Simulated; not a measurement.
Values are calculated unless marked as measured or tabulated.
All-electron atom: Db in [Rn] 5f14 6d3 7s2. Level of theory: scalar-relativistic Kohn-Sham, TASK exchange with Perdew-Wang LDA correlation, spin-polarised, spherical densities, finite nucleus; open shells are filled with parallel spins first (spin-orbit coupling, left out, can overturn this in heavy ions); meta-GGA in the generalised Kohn-Sham scheme; Fermi nuclear charge, rms radius 5.96 fm (estimated from 0.836 A^(1/3) + 0.57 fm) (a radial shooting solver on a logarithmic mesh with Libxc functionals).

Normalised radial functions P(r) = r R(r), r in bohr:

```
   r/bohr * 6p up, o 5f down (the largest magnitude, 1.12, reaches the edge; | marks zero, & curves that meet)
0.0004769                             &
0.0007707                             &
 0.001246                             &
 0.002013                             &
 0.003253                             o*
 0.005257                             o*
 0.008496                             o *
  0.01373                             o   *
  0.02219                             o    *
  0.03586                             |o *
  0.05795                           * | o
   0.0929                       *     |      o
   0.1501                             | *           o
   0.2426                             |       *   o
   0.3921                    *o       |
   0.6337  o                     *    |
    1.024       o                     |                    *
    1.655                    o        |                  *
    2.675                           o |     *
    4.322                             o*
    6.985                             &
    11.29                             &
```

6p up: eigenvalue -39.669 eV, 4 radial nodes at r = 0.0497, 0.141, 0.317, 0.697 bohr, <r> = 1.43 bohr, 90 % of the charge inside 2.07 bohr. 5f down: eigenvalue -23.649 eV, 1 radial node at r = 0.338 bohr, <r> = 0.891 bohr, 90 % of the charge inside 1.38 bohr.

Timing: the calculation behind this took 0.55 s on one thread (processor not recorded).
